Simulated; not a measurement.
Start from `BOC([SiH3])Br` and change one atom or group to get `BOC(F)Br`.

PBE0-D4/def2-TZVP geometries, multiplicity 1. Each molecule was computed in one conformer, which needn't be the lowest.

Scalar relativity is left out up to krypton. Spin–orbit coupling is left out; it splits and shifts lone-pair levels of the heavy atoms by tenths of an eV.

```csv
property,`BOC([SiH3])Br`
HOMO–LUMO gap (PBE/def2-TZVPP) / eV,4.53
HOMO energy (PBE0/def2-TZVPP) / eV,-7.88
HOMO energy (B3LYP/def2-TZVPP) / eV,-7.65
HOMO–LUMO gap (PBE0/def2-TZVPP) / eV,6.80
HOMO–LUMO gap (ωB97M-V/def2-TZVPP) / eV,11.01
LUMO energy (PBE0/def2-TZVPP) / eV,-1.08
```

Problem. What does the change do to each property? (Best estimate.)

Solution. Computed: 
```
                               property  `BOC(F)Br`  shift
    HOMO–LUMO gap (PBE/def2-TZVPP) / eV        4.93   0.40
     HOMO energy (PBE0/def2-TZVPP) / eV       -8.61  -0.73
    HOMO energy (B3LYP/def2-TZVPP) / eV       -8.35  -0.70
   HOMO–LUMO gap (PBE0/def2-TZVPP) / eV        7.27   0.47
HOMO–LUMO gap (ωB97M-V/def2-TZVPP) / eV       11.50   0.49
     LUMO energy (PBE0/def2-TZVPP) / eV       -1.34  -0.26
```

With PBE0 the HOMO falls by 0.73 eV and the LUMO falls by 0.26 eV, so the gap widens by about 0.47 eV. PBE moves the HOMO by -0.67 eV and ωB97M-V by -0.78 eV. The zero-point energy changes by -57.6 kJ/mol with -9 modes.

Positive LUMOs are unbound, so they and the gaps depend on the basis.

B3LYP here is the variant with VWN-RPA as its local correlation; programs differ in this.

Wall times of runs on species here (8 to 11 atoms): PBE0-D4/def2-TZVPP single point (2 runs), 2.1 to 3.6 s each; B97M-V/def2-TZVPP single point (2 runs), 7 to 12 s each; wB97M-V/def2-TZVPP single point (2 runs), 8 to 13 s each; PBE0-D4/def2-TZVP relaxation (2 runs), 29 s to 1.7 min each; PBE0-D4/def2-TZVP vibrational analysis (2 runs), 87 s to 3 min each. They ran on 4 threads of Arm Neoverse V2. The hosts were shared, so the times are rough. The program was a development build.
